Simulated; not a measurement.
Reactions of `COB(C)F`.

Calculated with an electronic-structure code (gas phase, PBE0-D4/def2-TZVP geometries, no zero-point term in ΔE). CCSD(T)/CBS is the MP2 limit (def2-TZVPP, def2-QZVPP) plus CCSD(T) − MP2 in def2-TZVPP, frozen cores. This one scheme is used for every species. DFT in def2-TZVPP. B3LYP here is the variant with VWN-RPA as its local correlation; programs differ in this. Triplets are unrestricted, without spin–orbit coupling. def2 core potentials past Kr. For Br, In outer-core shells are correlated without core-valence functions, which leaves a few kJ/mol of doubt a bond. Scalar relativity is left out up to krypton. One conformer a species, not always the lowest.

| reaction | ωB97M-V (eV) | B3LYP-D4 (eV) | B2PLYP (eV) | CCSD(T)/CBS(def2) (eV) |
| --- | --- | --- | --- | --- |
| `COB(C)F` → `BOC(C)F` | 2.31 | 2.32 | 2.33 | 2.33 |
| `COB(C)F` → `[CH2]` (triplet) + `CB(O)F` | 3.93 | 3.87 | 3.81 | 3.88 |
| `COB(C)F` → `COBF` + `[CH2]` (triplet) | 5.04 | 4.91 | 4.88 | 4.99 |
| `COB(C)F` + `O[SiH3]` → `COB(F)O[SiH3]` + CH₄ | -1.33 | -1.39 | -1.37 | -1.34 |
| `COB(C)F` + H₂ → `CBOC` + H–F | 1.33 | 1.32 | 1.29 | 1.25 |
| `COB(C)F` + `OCCCCl` → `CB(F)CCl` + `COCCO` | 1.72 | 1.71 | 1.74 | 1.77 |
| `COB(C)F` + `BN(C)C=C` → `BN(C)B(C)F` + `C=COC` | 0.65 | 0.69 | 0.69 | 0.69 |
| `COB(C)F` → `CBC(O)F` | 3.61 | 3.62 | 3.66 | 3.65 |
| `COB(C)F` + `[Br][In]([Br])[Br]` → `COB(F)Br` + `[CH3][In]([Br])[Br]` | 0.65 | 0.67 | 0.64 | 0.64 |
| `COB(C)F` + H₂O → `COB(O)F` + CH₄ | -1.30 | -1.33 | -1.35 | -1.26 |

Largest T1 diagnostic: 0.013, for `BN(C)C=C`.

Wall-clock times of runs on species here (2 to 14 atoms): CCSD(T)/def2-QZVPP single point (5 runs), 0.15 to 5.5 s each on 2 threads; PBE0-D4/def2-TZVP vibrational analysis (18 runs), 0.15 s to 4.3 min each on 2 to 4 threads. They ran on various AMD EPYC, Arm Neoverse and Intel Xeon processors (where recorded). Some hosts were shared, and the program was a development build.
